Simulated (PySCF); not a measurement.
PySCF 2.14 output of an unrestricted LDA calculation on a single atom or ion in ANO-RCC-VTZP (9s8p6d4f2g1h, 120 functions), with the spin-free X2C one-electron Hamiltonian (Gaussian nucleus):

```
SCF conv_tol = 1e-09
number electrons alpha = 50  beta = 43
    P. A. M. Dirac.,  Math. Proc. Cambridge Philos. Soc. 26, 376 (1930)
    F. Bloch.,  Z. Phys. 57, 545 (1929)
    S. H. Vosko, L. Wilk, and M. Nusair.,  Can. J. Phys. 58, 1200 (1980)
cycle= 1 E= -30380.831088826  delta_E= -0.0264  |g|= 0.165  |ddm|= 0.187
cycle= 2 E= -30380.8262381934  delta_E= 0.00485  |g|= 0.234  |ddm|= 0.113
cycle= 3 E= -30380.8344070172  delta_E= -0.00817  |g|= 0.0157  |ddm|= 0.0752
cycle= 4 E= -30380.8344478509  delta_E= -4.08e-05  |g|= 0.000242  |ddm|= 0.00501
cycle= 5 E= -30380.8344478684  delta_E= -1.75e-08  |g|= 0.000145  |ddm|= 0.000228
cycle= 6 E= -30380.8344478734  delta_E= -4.97e-09  |g|= 1.14e-06  |ddm|= 6.44e-05
cycle= 7 E= -30380.8344478734  delta_E= -1.09e-11  |g|= 3.97e-08  |ddm|= 3.63e-07
converged SCF energy = -30380.8344478734  <S^2> = 15.752883  2S+1 = 8.0007208
```

The run itself started from symmetry-adapted Hartree-Fock orbitals and held the occupation by maximum overlap, on a logarithmic radial grid, so the iterations belong to that start.

**Question.** Which element, charge and spin multiplicity is this?

**Answer.** Am²⁺ (americium, charge +2), multiplicity 8; the state was [Rn] 5f7, high-spin 8S determinant.

Spin-orbit coupling, which splits the p, d and f shells strongly at this Z, is absent.

Cost: the PySCF run behind this took 2.1 s of wall time on 2 threads of Arm Neoverse V2. The host was shared, so the time is rough. Work shared with other runs, such as the integrals, isn't counted.
